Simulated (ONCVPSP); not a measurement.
# Scattering properties, ONCV potential for lawrencium (Lr)

```json
{
  "Element": "lawrencium (Lr)",
  "Generator": "ONCVPSP 4.0.1",
  "Type": "optimised norm-conserving Vanderbilt (ONCV)",
  "Functional": "BLYP",
  "Relativity": "fully relativistic",
  "Frozen core": "[Xe] 4f14 5d10",
  "Valence charge": "25",
  "Reference configuration": "5f14 6s2 6p6 (charge +3)",
  "Partial waves": "6s: rc 2.10 bohr, ncon 4, nbas 8, qcut 4.4 1/bohr, 2 projectors, debl 3.6 Ha; 6p: rc 2.40 bohr, ncon 3, nbas 8, qcut 5.9 1/bohr, 3 projectors, debl 2.7 Ha; d scattering state at 0.02 Ha: rc 1.95 bohr, ncon 4, nbas 8, qcut 5.3 1/bohr, 2 projectors, debl 2.4 Ha; 5f: rc 1.20 bohr, ncon 4, nbas 9, qcut 17 1/bohr, 2 projectors, debl 3.7 Ha",
  "Local potential": "polynomial inside 0.95 bohr (lpopt 5, dvloc0 0 Ha)",
  "Core correction": "Teter function, fcfact 3.5, rcfact 1.5"
}
```

Open shells are filled in proportion to 2j + 1.

In the s channel the program set the typed energies aside and used -3.534, 0.050 Ha. In the p channel the program set the typed energies aside and used -1.877, 0.050, 2.750 Ha (j = l + 1/2; the other j can differ). In the d channel the program set the typed energies aside and used 0.050, 2.450 Ha (j = l + 1/2; the other j can differ).

The phase is arctan(r·R′/R) of the radial function R(r), unwrapped; energies in Ha, scanned from -5 to 5 Ha. A pole is an energy at which the radial function vanishes at the test radius. The pseudo phase is shifted by a multiple of π to meet the all-electron one at the reference energy, and phase errors are pseudo minus all-electron; the curves can meet again beyond the range given. Levels narrower than the energy grid can be missing from the lists of poles. Where the grid stepped over a known ghost or core level, its pole and its step of π were put in at the level’s energy.

Q: For each channel, where are the poles, and over which energies does the pseudopotential scatter like the atom?

A:

| channel | radius (bohr) | reference energy (Ha) | poles, all-electron | poles, pseudo | unbroken range about the reference energy with phases within 0.05 rad | phase error 1 Ha above the reference energy (rad) |
| --- | --- | --- | --- | --- | --- | --- |
| s | 2.13 | -3.53 | -3.40, 2.56 | -3.40, 2.40 | below 3.3 | -0.001 |
| p3/2 | 2.43 | -1.88 | -1.62, 2.85 | -2.12, -1.62, 2.85 | above -2.1 | +0.000 |
| p1/2 | 2.43 | -2.57 | -2.47, 1.84 | -2.47, 1.84 | the whole range | -0.000 |
| d5/2 | 1.99 | 0.05 | 1.08 | 1.08 | below 4.0 | -0.000 |
| d3/2 | 1.99 | 0.05 | 0.84 | 0.83, 3.08 | below 3.0 | -0.001 |
| f7/2 | 1.22 | -1.31 | 0.47 | 0.47 | the whole range | -0.000 |
| f5/2 | 1.22 | -1.41 | 0.26 | 0.26 | the whole range | -0.000 |

Note: ghosts flagged at negative energy: s at -281.9 eV, p3/2 at -57.8 eV; GHOST(+) flagged for p1/2 at 23.3 eV, d5/2 at 71.6 eV, d3/2 at 82.8 eV. A true bound ghost makes a file unfit for plane-wave use.

Phases in the d3/2 channel:

```
E (Ha)  all-electron  pseudo
 -4.96         1.341   1.340
 -4.48         1.319   1.318
 -4.00         1.290   1.289
 -3.52         1.251   1.250
 -3.04         1.193   1.192
 -2.56         1.096   1.095
 -2.08         0.904   0.902
 -1.60         0.417   0.415
 -1.12        -0.571  -0.572
 -0.64        -1.148  -1.149
 -0.16        -1.373  -1.374
  0.32        -1.489  -1.490
  0.80        -1.566  -1.566
  1.28        -1.628  -1.629
  1.76        -1.689  -1.690
  2.24        -1.763  -1.763
  2.72        -1.874  -1.875
  3.20        -2.095  -5.190
  3.68        -2.735  -5.772
  4.16        -3.836  -6.880
  4.64        -4.279  -7.383
```

Run time: the ONCVPSP run behind this took 8.5 s (wall time) on one thread (processor not recorded).
